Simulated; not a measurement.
Isolated molecules relaxed with PBE0-D4/def2-TZVP; ΔE leaves out vibrations. CCSD(T)/CBS is the MP2 limit (def2-TZVPP, def2-QZVPP) plus CCSD(T) − MP2 in def2-TZVPP, frozen cores. Functionals use def2-TZVPP. B3LYP here is the variant with VWN-RPA as its local correlation; programs differ in this. For Ga, Mg outer-core shells are correlated without core-valence functions, which leaves a few kJ/mol of doubt a bond. Scalar relativity is left out up to krypton. Each species was taken in one conformer, which may not be the lowest.

Consider the redistribution: `C[CH](C)[Ga]([OH])[SH]` + `C[N](C)[Mg][OH]` → `C[N](C)[Ga]([OH])[SH]` + `C[CH](C)[Mg][OH]`.

```
             level  ΔE (kJ/mol)
         r2SCAN-D4         34.9
           ωB97X-V         30.7
            B2PLYP         30.4
             B3LYP         31.6
     HF/def2-TZVPP         28.8
   CCSD/def2-TZVPP         28.9
SCS-MP2/def2-QZVPP         32.4
     MP2/CBS(def2)         34.4
```

(1) What does CCSD(T)/CBS give? (Estimate.)

Largest T1 diagnostic among the species: 0.013.

Answers

(1) The calculation gave: +32.3 kJ/mol. The listed levels differ from it by 2.6, -1.6, -1.9, -0.7, -3.5, -3.4, 0.1, 2.1 kJ/mol.

CCSD(T)/CBS has its own doubt, a few kJ/mol and more with outer-core shells, so smaller differences from it don't rank the levels.

Wall times of runs on species here (12 to 15 atoms): r2SCAN-D4/def2-TZVPP single point (4 runs), 2.1 to 19 s each on 2 to 4 threads, plus one NVIDIA H100 GPU for 2 of the runs; PBE0-D4/def2-TZVP vibrational analysis (2 runs), 2.5 to 11 min each on 4 threads. The processor was AMD EPYC 7R13 (where recorded). Some hosts and some GPUs were shared, and the program was a development build.
